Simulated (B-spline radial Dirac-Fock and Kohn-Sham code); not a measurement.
# Form factor and incoherent scattering function of Bk³¹⁺

System: Bk³¹⁺, configuration [Kr] 4d10 4f14 5s2 5p4.

Input of the calculation (task.json; shells as n, l, electrons):

```json
{"items": [{
  "Z": 97,
  "q": 31,
  "cfg": [[1, 0, 2], [2, 0, 2], [2, 1, 6], [3, 0, 2], [3, 1, 6], [3, 2, 10], [4, 0, 2], [4, 1, 6], [4, 2, 10], [4, 3, 14], [5, 0, 2], [5, 1, 4]],
  "A": 247,
  "rrms": 5.8153,
  "do": ["scatter"],
  "s": [0.0, 0.09, 0.11, 0.14, 0.17, 0.21, 0.26, 0.32, 0.39, 0.48, 0.59, 0.73, 0.9, 1.1, 1.36, 1.67, 2.05, 2.53, 3.11, 3.82, 4.7, 5.78, 7.11],
  "pz": [0, 0.1, 0.2, 0.3, 0.4, 0.5, 0.6, 0.8, 1.0, 1.2, 1.4, 1.6, 1.8, 2.0, 2.5, 3.0, 4.0, 5.0, 7.0, 10.0, 15.0, 20.0, 30.0, 40.0, 60.0, 100.0],
  "hv_scatter": [2000, 5000, 17479.3, 20000, 50000, 100000, 200000, 500000]
}]}
```

Run with: `python xray_run.py task.json out`

Calculated with a B-spline atomic structure program, using relativistic Hartree-Fock (Dirac-Fock) wave functions, averaged over the configuration. f₀ is the Fourier transform of the spherical electron density, S the Waller-Hartree incoherent function, and s = sin θ/λ. The electron scattering factor follows from the Mott-Bethe formula f_e = 0.023934 Å⁻¹·(Z − f₀)/s².

```
s (Å⁻¹)      f₀       S  f_e (Å)
      0  66.000   0.000        –
   0.09  65.618   0.328   92.727
   0.11  65.431   0.487   62.443
   0.14  65.083   0.781   38.974
   0.17  64.657   1.137   26.785
   0.21  63.971   1.700   17.925
   0.26  62.938   2.527   12.060
   0.32  61.466   3.665    8.305
   0.39  59.475   5.137    5.905
   0.48  56.585   7.158    4.198
   0.59  52.734   9.689    3.044
   0.73  47.669  12.852    2.216
    0.9  41.752  16.471    1.632
    1.1  35.577  20.328    1.215
   1.36  29.065  24.688    0.879
   1.67  23.313  29.160    0.632
   2.05  18.592  33.972    0.447
   2.53  15.107  39.322    0.306
   3.11  12.630  44.578    0.209
   3.82  10.221  49.129    0.142
    4.7   7.711  52.892    0.097
   5.78   5.811  56.079    0.065
   7.11   4.727  58.749    0.044
```

f₀ starts at the number of electrons, 66, and has fallen to half at s ≈ 1.20 Å⁻¹. The sum of ⟨r²⟩ over the electrons is 6.429 bohr². For an ion f_e diverges as s goes to zero, because of the net charge.
